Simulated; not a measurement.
Species: Bh4+. Configuration: [Rn] 5f14 6d3. Calculated with a radial shooting solver on a logarithmic mesh with Libxc functionals: Dirac Kohn-Sham, PBE, spin-unpolarised, spherical densities, finite nucleus; open shells are shared between the two j in proportion to 2j + 1; Fermi nuclear charge, rms radius 5.97 fm (estimated from 0.836 A^(1/3) + 0.57 fm).

Normalised radial functions P(r) = r R(r) (large component), r in bohr:

| r | 5f5/2 | 6p3/2 |
|---|---|---|
| 0.002119 | 0.0000 | 0.0091 |
| 0.002849 | 0.0000 | 0.0150 |
| 0.003862 | 0.0000 | 0.0248 |
| 0.005192 | 0.0001 | 0.0396 |
| 0.007037 | 0.0002 | 0.0624 |
| 0.009461 | 0.0004 | 0.0934 |
| 0.01282 | 0.0012 | 0.1337 |
| 0.01724 | 0.0031 | 0.1750 |
| 0.02336 | 0.0085 | 0.2031 |
| 0.03141 | 0.0215 | 0.1886 |
| 0.04257 | 0.0526 | 0.0990 |
| 0.05723 | 0.1167 | -0.0643 |
| 0.07757 | 0.2383 | -0.2364 |
| 0.1043 | 0.4167 | -0.2566 |
| 0.1413 | 0.6105 | -0.0157 |
| 0.19 | 0.6731 | 0.3117 |
| 0.2575 | 0.4273 | 0.3169 |
| 0.349 | -0.1712 | -0.1599 |
| 0.4692 | -0.8416 | -0.5450 |
| 0.636 | -1.2093 | -0.2266 |
| 0.855 | -1.0990 | 0.5384 |
| 1.159 | -0.7148 | 1.0101 |
| 1.558 | -0.3497 | 0.8728 |
| 2.111 | -0.1196 | 0.4453 |
| 2.839 | -0.0276 | 0.1368 |
| 3.847 | -0.0034 | 0.0211 |
| 5.173 | -0.0002 | 0.0015 |

5f5/2: eigenvalue -79.708 eV, 1 radial node at r = 0.324 bohr, <r> = 0.818 bohr, 90 % of the charge inside 1.25 bohr. 6p3/2: eigenvalue -78.709 eV, 4 radial nodes at r = 0.0515, 0.143, 0.321, 0.698 bohr, <r> = 1.37 bohr, 90 % of the charge inside 1.96 bohr.

The run behind this needed 0.21 s (wall time) on one thread (processor not recorded).
